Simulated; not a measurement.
Harmonic frequencies (cm⁻¹) at PBE0-D4/def2-TZVP from the program: 125, 129, 164, 274, 346, 424, 459, 551, 582, 639, 674, 686, 845, 923, 938, 954, 1073, 1283, 1407, 1525, 1641, 2190, 2267, 2278, 3572, 3606, 3744.

Each molecule was computed in one conformer, which needn't be the lowest.

**Question.** Which molecule is it?
A. `[SiH3][GeH]1[CH2][SiH2]1`
B. `NC(=[Se])N[SiH3]`
C. `C=C1CN=CO1`
D. `SS[SiH]1CO1`

**Answer.** B.

Wall times of runs on species here: PBE0-D4/def2-TZVP vibrational analysis (4 runs), 2.1 to 2.8 min each. They ran on 4 threads of various Arm Neoverse and Intel Xeon processors (where recorded). Some shared hosts; development build.
